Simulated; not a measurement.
Consider the cleavage of the P–Si bond: `P[SiH2][SeH]` + `CCN[SiH3]` → `CCN([SiH3])P` + `[SiH3][SeH]`.

Gas-phase electronic energies from the program, PBE0-D4/def2-TZVP geometries. CBS: MP2 limit from def2 TZ/QZ plus the TZ coupled-cluster correction, frozen cores. DFT in def2-TZVPP. For Se outer-core shells are correlated without core-valence functions, which leaves a few kJ/mol of doubt a bond. Scalar relativity is left out up to krypton. Each species was taken in one conformer, which may not be the lowest.

| level | ΔE (kJ/mol) |
| --- | --- |
| PBE0-D4 | 43.6 |
| B2PLYP | 35.9 |
| SCS-MP2/def2-TZVPP | 27.5 |
| CCSD(T)/def2-TZVPP | 32.8 |

(1) What does CCSD(T)/CBS give? (Estimate.)

Largest T1 diagnostic among the species: 0.011.

Results:

(1) The calculation gave: +35.3 kJ/mol. The listed levels differ from it by 8.3, 0.6, -7.8, -2.5 kJ/mol.

The D4 term adds −7.4 kJ/mol with B3LYP and −4.1 kJ/mol with PBE0; it sums over pairs of atoms, weighted by their polarisabilities, and B3LYP, whose exchange is more repulsive, gets the larger term.

B3LYP here is the variant with VWN-RPA as its local correlation; programs differ in this.

CCSD(T)/CBS has its own doubt, a few kJ/mol and more with outer-core shells, so smaller differences from it don't rank the levels.

Wall times of runs on species here: PBE0-D4/def2-TZVP vibrational analysis (3 runs), 33 s to 5 min each. They ran on 2 to 4 threads of AMD EPYC or Arm Neoverse V1 (where recorded). Some shared hosts; development build.
